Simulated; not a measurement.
Cf I, configuration [Rn] 5f10 7s2. Method: Dirac Kohn-Sham, PBE, spin-unpolarised, spherical densities, point nucleus; open shells fill j = l - 1/2 first; computed with a radial shooting solver on a logarithmic mesh with Libxc functionals.

Normalised radial functions P(r) = r R(r) (large component), r in bohr:

```
   r/bohr * 7s1/2 (the largest magnitude, 0.562, reaches the edge; | marks zero)
0.0009719                             |*
 0.001583                             |*
 0.002559                             | *
 0.004135                             | *
 0.006736                             | *
  0.01089                             |*
  0.01759                            *|
  0.02866                          *  |
  0.04632                           * |
  0.07485                             |  *
   0.1219                             |  *
   0.1971                        *    |
   0.3185                             *
   0.5188                             |      *
   0.8384                    *        |
    1.355                      *      |
    2.207                             |                 *
    3.567                             |                          *
    5.765                             |              *
    9.391                             |  *
```

7s1/2: eigenvalue -3.983 eV, 6 radial nodes at r = 0.0136, 0.0571, 0.147, 0.320, 0.672, 1.57 bohr, <r> = 3.94 bohr, 90 % of the charge inside 5.86 bohr.

Run time: the calculation behind this needed 0.31 s on one thread (processor not recorded).
